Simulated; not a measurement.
```yaml
crystal:
  periodic: [false, false, false]
  atoms:
    - {symbol: C, position_ang: [-0.328048, -1.929323, 0.596130]}
    - {symbol: N, position_ang: [-0.094531, -0.592185, 0.183793]}
    - {symbol: Nb, position_ang: [0.191088, 1.055693, -0.324060]}
    - {symbol: O, position_ang: [1.949481, 1.164271, -1.064306]}
    - {symbol: O, position_ang: [-1.118022, 1.516809, -1.637507]}
    - {symbol: O, position_ang: [0.534399, -2.518299, 0.424509]}
    - {symbol: H, position_ang: [0.534399, -2.568299, 0.374509]}
    - {symbol: H, position_ang: [-1.198849, -2.354754, 0.084314]}
    - {symbol: H, position_ang: [-0.515368, -1.983793, 1.674638]}
    - {symbol: H, position_ang: [2.611358, 0.481758, -1.170524]}
    - {symbol: H, position_ang: [-1.830403, 0.991102, -1.999966]}
    - {symbol: H, position_ang: [-0.160326, 1.970511, 2.113148]}
basis:
  gaussian: {orbitals: x2c-TZVPPall}
hamiltonian: {xc: {name: revPBE}, dispersion: d3bjatm}
output: {forces: true}
```

```sh
$ dft run in.yaml --threads 4 --pin off --events-out ev --progress --plain --max-ram 11315MiB
```

Shortened log:

```
Functional definition: revPBE
1674 factors; their error is unknown
mean field evaluation 1: about -111523.9298 eV, gradient 2.2e2 eV
mean field evaluation 2: about -110716.7120 eV, gradient 5.0e2 eV
mean field evaluation 4: about -111555.8376 eV, gradient 1.1e2 eV
mean field evaluation 8: about -111581.0899 eV, gradient 8.9e0 eV
mean field evaluation 16: about -111581.3196 eV, gradient 4.4e-1 eV
mean field -111581.32001484 eV, -4100.5378780101 hartree, gradient 9.3e-6 eV, S^2 0.000000; 0 other end points of the search recorded, 0 dependent functions left out
reference -111581.32010997 eV, -4100.5378815061 hartree; 42, 42 occupied and 276, 276 virtual orbitals, 1674 factors
Total energy: -111581.93523015 eV, -4100.5604867560 hartree
Relativity: scalar
Atom 0 at    -0.328048    -1.929323     0.596130 Å, force   -22.360958    14.520113     5.470168 eV/Å
Atom 1 at    -0.094531    -0.592185     0.183793 Å, force    -0.880070     2.319720    -0.348548 eV/Å
Atom 2 at     0.191088     1.055693    -0.324060 Å, force    -0.255408     0.487548     2.022847 eV/Å
Atom 3 at     1.949481     1.164271    -1.064306 Å, force    -0.313343     0.530959     0.089828 eV/Å
Atom 4 at    -1.118022     1.516809    -1.637507 Å, force     0.354456     0.414460     0.193971 eV/Å
Atom 5 at     0.534399    -2.518299     0.424509 Å, force    25.303296 14768.423734 14783.747461 eV/Å
Atom 6 at     0.534399    -2.568299     0.374509 Å, force     0.729214 -14786.806664 -14789.636300 eV/Å
Atom 7 at    -1.198849    -2.354754     0.084314 Å, force    -1.393360     0.327337    -0.399762 eV/Å
Atom 8 at    -0.515368    -1.983793     1.674638 Å, force    -1.425806     1.126352     1.100236 eV/Å
Atom 9 at     2.611358     0.481758    -1.170524 Å, force     0.354663    -0.428495    -0.008607 eV/Å
Atom 10 at    -1.830403     0.991102    -1.999966 Å, force    -0.426720    -0.320170    -0.162602 eV/Å
Atom 11 at    -0.160326     1.970511     2.113148 Å, force     0.314036    -0.594895    -2.068691 eV/Å
Dipole moment:    -0.013886    -0.686852    -0.583898 e Å
```

Question: Something in this input is off. What?

Answer: One atom was put on top of another. Self-consistency was reached. The result belongs to that input, not to the molecule as meant.
